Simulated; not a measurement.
Cost and result for the atomization energy of CH$_{5}$ClGeO$_{2}$, SMILES `[CH3][Ge]([OH])([OH])[Cl]` (10 atoms, 9 bonds).

```xyz
10

C    -1.034   -0.671   -0.900
Ge    0.288    0.252    0.143
O    -0.522    1.515    1.060
O     1.164   -0.784    1.275
Cl    1.816    1.133   -1.112
H    -1.580    0.048   -1.509
H    -1.726   -1.177   -0.226
H    -0.550   -1.403   -1.544
H     0.041    1.904    1.735
H     2.104   -0.818    1.080
```

The species carries charge 0 and has multiplicity 1. Correlated methods include outer-core shells of Ge, which these sets cover unevenly. Scalar relativity is left out up to krypton. All single points use the PBE0-D4/def2-TZVP geometry. It is one conformer, not always the lowest. Program: an electronic-structure code. All runs use 4 threads of a server CPU on a shared host. Times are those of one run each, without the atoms' runs, and a repeat can differ threefold. Electronic energies, without spin–orbit coupling; frozen cores. CCSD(T)/CBS adds CCSD(T) − MP2 in def2-TZVPP to the MP2 limit, and its time is that of the two runs behind it. T1 = 0.011. With those shells the extrapolation isn't a true limit. B3LYP takes the VWN-RPA correlation (the form of Gaussian; ORCA's B3LYP/G). HSE06 is the plane-wave form, built on full-range PBE exchange.

CCSD(T)/CBS is a level of theory with its own doubt, some kJ/mol a heavy atom from the limit and from the frozen cores, so smaller differences don't rank the functionals.

| level | functions | wall time |
| --- | --- | --- |
| LDA (SPW92)/def2-TZVPP | 253 | 1.5 s |
| revPBE-D4/def2-TZVPP | 253 | 2.4 s |
| HSE06-D4/def2-TZVPP | 253 | 4.6 s |
| PBE0-D4/def2-TZVPP | 253 | 5.5 s |
| B3LYP-D4/def2-TZVPP (with forces) | 253 | 6.5 s |
| r2SCANh-D4/def2-TZVPP | 253 | 7 s |
| B2PLYP/def2-TZVPP | 253 | 7 s |
| B97M-V/def2-TZVPP | 253 | 11 s |
| CCSD(T)/def2-SVP | 117 | 11 s |
| ωB97M-V/def2-TZVPP (with forces) | 253 | 15 s |
| MP2/def2-QZVPP | 480 | 27 s |
| CCSD(T)/def2-TZVPP | 253 | 5.1 min |
| CCSD(T)/CBS(def2) | – | 5.5 min |

Q: What atomization energy does each give, and how far from CCSD(T)/CBS? (An estimate is asked.)

A: Computed: 
| level | atomization (kcal/mol) | difference from CCSD(T)/CBS | per bond |
| --- | --- | --- | --- |
| LDA (SPW92)/def2-TZVPP | 999.3 | 127.0 | 14.1 |
| revPBE-D4/def2-TZVPP | 855.2 | -17.1 | -1.9 |
| HSE06-D4/def2-TZVPP | 862.1 | -10.2 | -1.1 |
| PBE0-D4/def2-TZVPP | 861.5 | -10.8 | -1.2 |
| B3LYP-D4/def2-TZVPP (with forces) | 858.8 | -13.5 | -1.5 |
| r2SCANh-D4/def2-TZVPP | 862.7 | -9.6 | -1.1 |
| B2PLYP/def2-TZVPP | 855.5 | -16.8 | -1.9 |
| B97M-V/def2-TZVPP | 869.7 | -2.6 | -0.3 |
| CCSD(T)/def2-SVP | 807.5 | -64.8 | -7.2 |
| ωB97M-V/def2-TZVPP (with forces) | 866.9 | -5.4 | -0.6 |
| MP2/def2-QZVPP | 884.1 | 11.8 | 1.3 |
| CCSD(T)/def2-TZVPP | 849.9 | -22.4 | -2.5 |
| CCSD(T)/CBS(def2) | 872.3 | 0.0 | 0.0 |

From PBE to PBE0 (25 % exact exchange), in def2-TZVPP and without D4, the atomization energy moves by −17.7 kcal/mol: exact exchange takes away binding that semilocal exchange gives to molecules. In def2-TZVPP, CCSD(T) changes the Hartree–Fock value by +236.8 kcal/mol (the triples alone add +14.7 kcal/mol) and MP2 changes it by +257.9 kcal/mol; breaking electron pairs costs correlation energy, which Hartree–Fock lacks. The D4 term adds +8.6 kcal/mol with B3LYP and +4.5 kcal/mol with PBE0; it sums over pairs of atoms, weighted by their polarisabilities, and B3LYP, whose exchange is more repulsive, gets the larger term.

For some Ge, Se and Sn compounds the MP2-based and the directly extrapolated limit differ by 10 to 25 kJ/mol.
